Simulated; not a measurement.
W+, 73 electrons, occupied as [Xe] 4f14 5d3.75 6s1 5f0.25 (fractional occupations, a model configuration). All-electron calculation, Dirac Kohn-Sham, LDA (Slater exchange, Perdew-Zunger correlation), spin-unpolarised, spherical densities, point nucleus; open shells fill j = l - 1/2 first. Program: a radial shooting solver on a logarithmic mesh with Libxc functionals.

Radial electron density D(r) = 4 pi r^2 rho(r):

```
   r/bohr * D(r) (the largest magnitude, 134, reaches the edge; | marks zero)
 0.001918 |       *
 0.002706 |            *
 0.003817 |                   *
 0.005384 |                            *
 0.007595 |                                    *
  0.01071 |                                         *
  0.01523 |                                         *
  0.02149 |                                      *
  0.03031 |                                       *
  0.04275 |                                                 *
  0.06031 |                                                      *
  0.08507 |                                             *
    0.121 |                                            *
   0.1706 |                                                 *
   0.2407 |                               *
   0.3395 |                           *
   0.4789 |                            *
   0.6755 |              *
   0.9605 |       *
    1.355 |   *
    1.911 | *
    2.696 |*
    3.803 *
    5.407 *
    7.627 *
    10.76 *
    15.18 *
    21.41 *
```

D(r) has 5 maxima, at r = 0.0126, 0.0566, 0.158, 0.418, 10.4 bohr, and minima at 0.0244, 0.101, 0.296, 7.04 bohr, inside which lie 2.02, 11.08, 29.97, 72.78 electrons.

Cost: the run behind this took 0.23 s of wall time on one thread of Arm Neoverse V2. The host was shared, so the time is rough.
